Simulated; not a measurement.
Rn III, configuration [Hg] 6p4 (the NIST ground configuration). Method: scalar-relativistic Kohn-Sham, SCAN, spin-unpolarised, spherical densities, finite nucleus; meta-GGA in the generalised Kohn-Sham scheme; Fermi nuclear charge, rms radius 5.6915 fm; computed with a radial shooting solver on a logarithmic mesh with Libxc functionals.

X-ray form factor f0, the Fourier transform of the density (f0(0) = 84):

| sin(theta)/lambda (1/angstrom) | f0 (electrons) |
|---|---|
| 0.05 | 82.997 |
| 0.1 | 80.272 |
| 0.15 | 76.493 |
| 0.2 | 72.343 |
| 0.25 | 68.265 |
| 0.3 | 64.444 |
| 0.4 | 57.628 |
| 0.5 | 51.719 |
| 0.6 | 46.607 |
| 0.8 | 38.485 |
| 1 | 32.337 |
| 1.25 | 26.277 |
| 1.5 | 21.626 |
| 2 | 16.054 |

The calculation behind this took 0.18 s of wall time on one thread (processor not recorded).
